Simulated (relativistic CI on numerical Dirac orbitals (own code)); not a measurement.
Slater and spin-orbit integrals, Hs54+

Calculated at this level of theory: Dirac-Coulomb-Breit CI, separate exchange-only KLI orbitals for each configuration, a model potential for QED, unscaled Slater integrals (own radial code, finite nucleus).

Slater integrals F^k, G^k are unscaled and averaged over j, outside the closed core [Ar] 3d10 4d10; ζ comes from projecting the Hamiltonian with its Breit term on Σ l·s of the shell.

- 4s2 4p6 4f8: F^2(4f,4f) = 434940, F^4(4f,4f) = 285240, F^6(4f,4f) = 209180, ζ(4f) = 77655 cm⁻¹; <r>(4f) = 0.2445, <r^2>(4f) = 0.06792 (bohr units).
- 4s2 4p6 4f7 5s: F^2(4f,4f) = 437270, F^4(4f,4f) = 286860, F^6(4f,4f) = 210390, ζ(4f) = 78621, G^3(4f,5s) = 60708 cm⁻¹; <r>(4f) = 0.2434, <r^2>(4f) = 0.06729, <r>(5s) = 0.4257, <r^2>(5s) = 0.2028 (bohr units).
- 4s2 4p5 4f9: ζ(4p) = 3.4839e+06, F^2(4f,4f) = 434450, F^4(4f,4f) = 284900, F^6(4f,4f) = 208920, F^2(4p,4f) = 391660, G^2(4p,4f) = 309890, G^4(4p,4f) = 227230, ζ(4f) = 77070 cm⁻¹; <r>(4p) = 0.2569, <r^2>(4p) = 0.07535, <r>(4f) = 0.2448, <r^2>(4f) = 0.06806 (bohr units).

Averages of the first 5 configurations, taken without configuration mixing, which lowers the lowest level and can move excited configurations by several eV; other configurations of the list can lie among them:

```json
{"Configuration": "4s2 4p6 4f8", "Parity": "even", "States": "3003", "Average energy above the lowest level (eV)": "100.7"}
{"Configuration": "4s2 4p6 4f7 5s", "Parity": "odd", "States": "6864", "Average energy above the lowest level (eV)": "628.7"}
{"Configuration": "4s2 4p5 4f9", "Parity": "even", "States": "12012", "Average energy above the lowest level (eV)": "1231.1"}
{"Configuration": "4s 4p6 4f9", "Parity": "odd", "States": "4004", "Average energy above the lowest level (eV)": "1892.7"}
{"Configuration": "4p6 4f9 5s", "Parity": "odd", "States": "4004", "Average energy above the lowest level (eV)": "4219.8"}
```

The calculation behind this took 1.6 s (wall time) on one thread (processor not recorded).
